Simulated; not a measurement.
La+, 56 electrons, occupied as [Xe] 5d2. Method: Dirac Kohn-Sham, exchange-only B88, spin-unpolarised, spherical densities, finite nucleus; open shells fill j = l - 1/2 first; Fermi nuclear charge, rms radius 4.855 fm; computed with a radial shooting solver on a logarithmic mesh with Libxc functionals.

Unscreened Slater integrals over Kohn-Sham orbitals (hartree). Large and small components are both included. Empty in this configuration: 5d5/2.

integral            value
F0(5d3/2,5d3/2)   0.30692
F2(5d3/2,5d3/2)   0.15505
F0(5d3/2,5p3/2)   0.36703
F2(5d3/2,5p3/2)   0.16839
G1(5d3/2,5p3/2)   0.19246
G3(5d3/2,5p3/2)   0.11782
F0(5d3/2,5p1/2)   0.37123
G1(5d3/2,5p1/2)   0.18135
F0(5d3/2,5s1/2)   0.38091
G2(5d3/2,5s1/2)   0.11462
F0(5d3/2,5d5/2)   0.30387
F2(5d3/2,5d5/2)   0.15341
G2(5d3/2,5d5/2)   0.15336
G4(5d3/2,5d5/2)  0.099659
F0(5p3/2,5p3/2)   0.48769
F2(5p3/2,5p3/2)   0.26216
F0(5p3/2,5p1/2)   0.49870
G2(5p3/2,5p1/2)   0.26649
F0(5p3/2,5s1/2)   0.52501
G1(5p3/2,5s1/2)   0.34629
F0(5p3/2,5d5/2)   0.36173
F2(5p3/2,5d5/2)   0.16393
G1(5p3/2,5d5/2)   0.18487
G3(5p3/2,5d5/2)   0.11321
F0(5p1/2,5p1/2)   0.51071
F0(5p1/2,5s1/2)   0.53960
G1(5p1/2,5s1/2)   0.36746
F0(5p1/2,5d5/2)   0.36572
G3(5p1/2,5d5/2)   0.10659
F0(5s1/2,5s1/2)   0.57510
F0(5s1/2,5d5/2)   0.37489
G2(5s1/2,5d5/2)   0.10852
F0(5d5/2,5d5/2)   0.30092
F2(5d5/2,5d5/2)   0.15189
F4(5d5/2,5d5/2)  0.098665

The calculation behind this took 0.13 s (wall time) on one thread (processor not recorded).
